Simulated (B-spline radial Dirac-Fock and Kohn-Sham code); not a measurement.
Atomic SCF run for Sg⁺

ΔSCF core binding energies without Breit or QED terms, calculated with a radial B-spline solver.

Input (task.json):

```json
{"items": [{"Z": 106, "q": 1, "cfg": [[1, 0, 2], [2, 0, 2], [2, 1, 6], [3, 0, 2], [3, 1, 6], [3, 2, 10], [4, 0, 2], [4, 1, 6], [4, 2, 10], [4, 3, 14], [5, 0, 2], [5, 1, 6], [5, 2, 10], [5, 3, 14], [6, 0, 2], [6, 1, 6], [6, 2, 3], [7, 0, 2]], "A": 269, "rrms": 5.9666, "do": "settings", "holes": ["K", "L3", "M5"],
  "settings": [{"rel": "dirac", "method": "hf", "nuc": "fermi", "radius_factor": 1.0, "rmax": 45.0, "h": 0.3, "order": 8, "points": 10, "c_factor": 1.0, "maxit": 60, "damp": 0.2, "ndamp": 3, "tol": 1e-08}]}]}
```

Command: `python xray2_run.py task.json out`

Ground-state iterations:

```
iter   energy (Ha)        error
   1   -40717.92108477  6.86e+00
   2   -40722.68278912  4.06e-01
   3   -40723.27767751  1.16e-01
   4   -40723.40014557  7.17e-02
   5   -40723.39709555  7.34e-02
   6   -40723.47806418  2.91e-04
   7   -40723.47806663  7.81e-05
   8   -40723.47806673  3.36e-05
   9   -40723.47806675  3.10e-06
  10   -40723.47806675  7.74e-07
```

The ground state converged in 10 iterations, with total energy -40723.47807 Ha, virial ratio 1.74210 and highest orbital energy -15.72 eV. ΔSCF binding energies: K (1s) 165981.0 eV, L3 (2p3/2) 24027.8 eV, M5 (3d5/2) 5320.5 eV.
